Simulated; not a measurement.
A set of 12 reactions (redistribution), with CCSD(T)/CBS values in kJ/mol:

```csv
reaction,ΔE
`C#C[Si](Cl)(Cl)Cl` + `N#[C][GeH3]` → `N#C[Si](Cl)(Cl)Cl` + `C#[C][GeH3]`,20.6
`FCCBS` + `CO[SiH2]C` → `CBCCF` + `CO[SiH2]S`,29.3
`NBO[SiH2]Cl` + `[BH2][GeH2][CH3]` → `[BH2][GeH2][BH]N` + `CO[SiH2]Cl`,196.7
`C[O][Ti]([NH2])([NH2])[NH2]` + `C[N](C)[Sc]1234([N](C)C)[C@@H]5[C@H]1[C@H]2[C@@]3(C)[C@@H]54` → `C[N](C)[Ti]([NH2])([NH2])[NH2]` + `C[O][Sc]1234([N](C)C)[C@@H]5[C@H]1[C@H]2[C@@]3(C)[C@@H]54`,-31.7
`F[Si](Cl)(Cl)Cl` + `NBBr` → `N[Si](F)(Cl)Cl` + `ClBBr`,69.7
`NBO[SiH2]Cl` + `FC[SiH2]F` → `NBCF` + `F[SiH2]O[SiH2]Cl`,-38.7
`C[Si](O)(O)[SiH3]` + `F[SiH]([SiH3])S` → `O[SiH](O)[SiH3]` + `CS[SiH](F)[SiH3]`,58.5
`[OH][Zr]([OH])([Cl])[Cl]` + `[SiH3]OCI` → `[OH][Zr]([Cl])([Cl])[I]` + `OCO[SiH3]`,3.1
`[CH3][Al]([NH2])[Cl]` + `C[O][Mg][Br]` → `[NH2][Al]([Cl])[Br]` + `C[O][Mg][CH3]`,60.7
`C[SiH2][SiH]1C=N1` + `O[SiH2]N[SiH3]` → `[SiH3][SiH]1C=N1` + `C[SiH2]N[SiH2]O`,-6.4
`CC[C@@]12[C@H]3[C@H]4[C@H]5[C@@H]1[Hf]4532([CH3])([Cl])[N](C)C` + `BC(F)Cl` → `CC[C@@]12[C@H]3[C@H]4[C@H]5[C@@H]1[Hf]4532([Cl])([Cl])[N](C)C` + `BC(C)F`,-239.6
`[F][Cd][F]` + `[OH][In]([F])[SH]` → `[F][Cd][SH]` + `[OH][In]([F])[F]`,-17.5
```

Isolated molecules relaxed with PBE0-D4/def2-TZVP; ΔE leaves out vibrations. CCSD(T)/CBS is the MP2 limit (def2-TZVPP, def2-QZVPP) plus CCSD(T) − MP2 in def2-TZVPP, frozen cores. This one scheme is used for every species. Functionals use def2-TZVPP. def2 core potentials past Kr. For Br, Cd, Ge, Hf, I, In, Mg, Sc, Ti, Zr outer-core shells are correlated without core-valence functions, which leaves a few kJ/mol of doubt a bond. Scalar relativity is left out up to krypton. Each species was taken in one conformer, which may not be the lowest. Close contacts that the SMILES don't draw, and that count in the energies: H···Sc 2.60 Å in `C[N](C)[Sc]1234([N](C)C)[C@@H]5[C@H]1[C@H]2[C@@]3(C)[C@@H]54`; Cl···B 2.15 Å in `BC(F)Cl`; H···Hf 2.59 Å in `CC[C@@]12[C@H]3[C@H]4[C@H]5[C@@H]1[Hf]4532([Cl])([Cl])[N](C)C`.

(1) Give the mean, mean absolute and largest difference (level minus CCSD(T)/CBS, kJ/mol) for: PBE-D4, r2SCAN-D4, ωB97X-V, ωB97M-V, B2PLYP, r2SCAN, PBE0, MP2/def2-TZVPP, SCS-MP2/def2-TZVPP, CCSD/def2-TZVPP, CCSD(T)/def2-TZVPP, MP2/def2-QZVPP, SCS-MP2/def2-QZVPP, HF/CBS(def2). (Best estimate.)

The largest T1 diagnostic in the set is 0.023, for `C[O][Ti]([NH2])([NH2])[NH2]` (customary mark 0.02).

CCSD(T)/CBS is a level of theory with its own doubt, and the functionals carry their triple-zeta basis error, so these figures describe this set and don't rank the functionals.

Results:

(1) The calculation gave: 
```json
{"level": "PBE-D4", "mean": "2.6", "mean absolute": "6.0", "largest": "28.4"}
{"level": "r2SCAN-D4", "mean": "2.4", "mean absolute": "3.3", "largest": "11.5"}
{"level": "ωB97X-V", "mean": "0.8", "mean absolute": "2.2", "largest": "7.9"}
{"level": "ωB97M-V", "mean": "1.8", "mean absolute": "2.3", "largest": "5.2"}
{"level": "B2PLYP", "mean": "0.6", "mean absolute": "1.8", "largest": "4.7"}
{"level": "r2SCAN", "mean": "2.2", "mean absolute": "3.1", "largest": "11.3"}
{"level": "PBE0", "mean": "1.1", "mean absolute": "4.1", "largest": "11.8"}
{"level": "MP2/def2-TZVPP", "mean": "-0.3", "mean absolute": "2.7", "largest": "9.1"}
{"level": "SCS-MP2/def2-TZVPP", "mean": "-0.5", "mean absolute": "2.6", "largest": "6.5"}
{"level": "CCSD/def2-TZVPP", "mean": "0.1", "mean absolute": "2.5", "largest": "-7.1"}
{"level": "CCSD(T)/def2-TZVPP", "mean": "0.3", "mean absolute": "1.9", "largest": "-6.7"}
{"level": "MP2/def2-QZVPP", "mean": "-0.4", "mean absolute": "2.3", "largest": "8.6"}
{"level": "SCS-MP2/def2-QZVPP", "mean": "-0.5", "mean absolute": "2.3", "largest": "-6.9"}
{"level": "HF/CBS(def2)", "mean": "-1.7", "mean absolute": "9.5", "largest": "-31.6"}
```

Wall-clock times of runs on species here (3 to 32 atoms): PBE-D4/def2-TZVPP single point (47 runs), 0.9 to 39 s each on 2 to 11 threads, plus one NVIDIA H100 GPU for 8 of the runs; r2SCAN-D4/def2-TZVPP single point (47 runs), 1.9 to 11 s each on 2 to 11 threads, plus one NVIDIA H100 GPU for 8 of the runs; B97M-V/def2-TZVPP single point (38 runs), 2.6 to 21 s each on 2 to 11 threads, plus one NVIDIA H100 GPU for 6 of the runs; CCSD(T)/def2-QZVPP single point (3 runs), 9.5 to 33 s each on one NVIDIA H100 GPU, with 2 threads; PBE0-D4/def2-TZVP relaxation (47 runs), 7 s to 2.4 min each on 2 to 11 threads, plus one NVIDIA H100 GPU for 10 of the runs; PBE0-D4/def2-TZVP vibrational analysis (33 runs), 13 s to 3.5 min each on 2 to 4 threads, plus one NVIDIA H100 GPU for 3 of the runs. They ran on various AMD EPYC, Arm Neoverse and Intel Xeon processors (where recorded). Some hosts and some GPUs were shared, and the program was a development build.
